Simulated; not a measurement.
Reaction (cleavage of the Si–Ge bond): `C[CH2][GeH]([SiH3])[Cl]` + `NB(O)O` → `NB(O)O[SiH3]` + `C[CH2][GeH2][Cl]`

Gas-phase electronic energies from the program, PBE0-D4/def2-TZVP geometries. CCSD(T)/CBS adds triple-zeta CCSD(T) − MP2 to the extrapolated MP2 energy (def2 sets, frozen cores). This one scheme is used for every species. For Ge outer-core shells are correlated without core-valence functions, which leaves a few kJ/mol of doubt a bond. Scalar relativity is left out up to krypton. One conformer a species, not always the lowest.

| species | CCSD/CBS(def2) energy (Eh) |
| --- | --- |
| `C[CH2][GeH]([SiH3])[Cl]` | -2906.50284 |
| `NB(O)O` | -232.38173 |
| `NB(O)O[SiH3]` | -522.69163 |
| `C[CH2][GeH2][Cl]` | -2616.22164 |

**Question.** Work out ΔE.

**Answer.** ΔE = (-522.69163) + (-2616.22164) − (-2906.50284) − (-232.38173) = -0.02870 Eh = -75.4 kJ/mol. CCSD(T)/CBS gives -71.8 kJ/mol.

Largest T1 diagnostic among the species: 0.011.

In def2-TZVPP, CCSD(T) changes the Hartree–Fock value by +27.8 kJ/mol (the triples alone add +3.6 kJ/mol) and MP2 changes it by +24.5 kJ/mol. From BLYP to BHLYP (50 % exact exchange), in def2-TZVPP and without D4, ΔE moves by −15.7 kJ/mol.

Wall times of runs on species here (8 to 14 atoms): PBE0-D4/def2-TZVPP single point (4 runs), 2.5 to 14 s each; PBE0-D4/def2-TZVP vibrational analysis (3 runs), 2.3 to 2.7 min each. They ran on 2 to 4 threads of Intel Xeon Platinum 8375C (where recorded). Some hosts were shared, and the program was a development build.
